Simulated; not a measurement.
Basis-set extrapolation for CH$_{7}$AlOSi (PBE0-D4/def2-TZVP geometry, frozen core). Multiplicity 1, RHF reference.

|  | def2-TZVPP | def2-QZVPP |
| --- | --- | --- |
| HF | -647.705494 | -647.726992 |
| MP2 correlation | -0.626359 | -0.672334 |
| CCSD(T) correlation | -0.701526 | not run |

Energies in hartree. Use E(X) = E(∞) + A·exp(−7.88·√X) for Hartree–Fock and E(X) = E(∞) + B·X^(−2.97) for correlation, with X = 3 and 4, and add CCSD(T) minus MP2 of the smaller set to the MP2 limit.

**Question.** What is the CCSD(T) energy at the basis-set limit?

**Answer.** HF limit: -647.726992 + (-0.021498) × 0.13774 = -647.72995. MP2 limit: -0.672334 + (-0.045975) × 0.74074 = -0.70639. Higher-order term: -0.701526 − (-0.626359) = -0.07517. Total: -648.51151 hartree, 65.6 kcal/mol below CCSD(T)/def2-TZVPP.

Wall times of runs on this molecule (11 atoms): PBE0-D4/def2-TZVPP single point, 5.5 s; CCSD(T)/def2-TZVPP single point, 9.8 min. They ran on 2 threads of Arm Neoverse V1. The hosts were shared, so the times are rough. The program was a development build.
